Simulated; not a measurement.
Results of a calculation; reference values are marked as such.
All-electron atom: U0.25+ in [Rn] 5f3.25 6d1 7s1.5 (fractional occupations, a model configuration). Code: a radial shooting solver on a logarithmic mesh with Libxc functionals. Model: Dirac Kohn-Sham, PBE, spin-unpolarised, spherical densities, finite nucleus; open shells are shared between the two j in proportion to 2j + 1; Fermi nuclear charge, rms radius 5.8571 fm.

X-ray form factor f0, the Fourier transform of the density (f0(0) = 91.75):

sin(theta)/lambda (1/angstrom)  f0 (electrons)
0.05                                    90.093
0.1                                     86.211
0.15                                    81.664
0.2                                     77.103
0.25                                    72.715
0.3                                     68.607
0.4                                     61.407
0.5                                     55.404
0.6                                     50.260
0.8                                     41.863
1                                       35.449
1.25                                    29.262
1.5                                     24.361
2                                       17.731

The run behind this needed 0.24 s of wall time on one thread (processor not recorded).
